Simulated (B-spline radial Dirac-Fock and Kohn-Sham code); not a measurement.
## How the binding energies of Sg⁹²⁺ add up

System: the Sg⁹²⁺ ion in the configuration [Ne] 3s2 3p2 (predicted ground configuration); nuclear rms radius 5.9666 fm (A = 269).

The run's input, task.json:

```json
{"items": [{
  "Z": 106,
  "q": 92,
  "cfg": [[1, 0, 2], [2, 0, 2], [2, 1, 6], [3, 0, 2], [3, 1, 2]],
  "A": 269,
  "rrms": 5.9666,
  "do": ["binding"]
}]}
```

Run with: `python xray_run.py task.json out`

Method: Dirac-Fock (average of configuration) total-energy differences with a finite nucleus, the Breit interaction including its frequency dependence, and self-energy and vacuum-polarisation corrections. Computed with a radial atomic solver. No correlation. Energies are counted from the vacuum level.

All terms are in eV, carry their sign (relaxation lowers the binding energy) and add up to the binding energy; ⟨r⟩ is the mean radius of the orbital in the initial state.

| subshell | −ε (Koopmans) | relaxation | Breit | QED | binding energy | ⟨r⟩ (bohr) |
| --- | --- | --- | --- | --- | --- | --- |
| K (1s) | 176024.8 | -41.35 | -778.37 | -431.11 | 174774.0 | 0.011 |
| L1 (2s) | 42534.9 | -7.07 | -101.60 | -80.98 | 42345.3 | 0.044 |
| L2 (2p1/2) | 41625.4 | -11.41 | -171.04 | -14.22 | 41428.7 | 0.035 |
| L3 (2p3/2) | 33469.2 | -6.23 | -73.36 | -12.91 | 33376.7 | 0.047 |
| M1 (3s) | 16966.7 | -0.69 | -26.07 | -21.32 | 16918.6 | 0.111 |
| M2,3 (3p) | 15170.2 | -0.65 | -25.83 | -4.72 | 15139.0 | 0.120 |

For the deepest level, K (1s), the Breit terms make up -0.445 % of the binding energy, QED -0.247 % and orbital relaxation -0.024 %.

Spin-orbit splittings: 2p 8052.0 eV.

Going to the tabulated ground configuration of the next ion removes an electron from M2,3 (3p), computed at 15139.0 eV. NIST lists 16600 ± 400 eV as the ionisation energy of this species (theoretical), +1460.99 eV from the computed value. Where a p, d or f shell is open in either ion the computed value averages over both j values and all terms, while the table refers to the lowest levels; that difference holds spin-orbit splitting (largest in heavy or highly charged ions), term energies where several electrons share open shells, and correlation, and it can reach 10 % or more.
